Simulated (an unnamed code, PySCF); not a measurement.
Molecule: C4, charge 0, multiplicity 3. SMILES: [C][C][C][C]
Geometry: optimised at B3LYP-D3(BJ)/def2-TZVP (unnamed code).

Quantity: vertical ionisation energy (to the quartet state of charge +1; each state is the SCF solution reached for its spin; the UHF <S^2> is 4.25 for the quartet (pure: 3.75) and 2.23 for the triplet (pure: 2.00); for the quartet the Hartree-Fock reference is unstable and T1 is 0.050), in eV. Correlated levels leave the core frozen; radicals and triplets are spin-unrestricted; no spin-orbit term is included. No relativistic terms. 

```tsv
level	program	vertical ionisation energy (eV)
SVWN5/def2-TZVPD	unnamed code	11.04
PBE/def2-TZVPD	unnamed code	10.98
r2SCAN/def2-TZVPD	unnamed code	10.92
B3LYP/def2-TZVPD	unnamed code	11.34
PBE0/def2-TZVPD	unnamed code	11.10
BHLYP/def2-TZVPD	unnamed code	11.12
CAM-B3LYP/def2-TZVPD	unnamed code	11.33
wB97M-V/def2-TZVPD	unnamed code	11.31
wB97X-V/def2-TZVPD	unnamed code	11.32
CCSD/aug-cc-pVDZ	unnamed code	10.81
CCSD/aug-cc-pVTZ	unnamed code	10.98
CCSD(T)/aug-cc-pVDZ	unnamed code	10.93
CCSD(T)/aug-cc-pVTZ	unnamed code	11.12
```

For comparison, minus the highest occupied orbital energy (PySCF): 7.83 eV at BP86/def2-TZVPD, 10.12 eV at M06-2X/def2-TZVPD, 9.52 eV at MN15/def2-TZVPD.
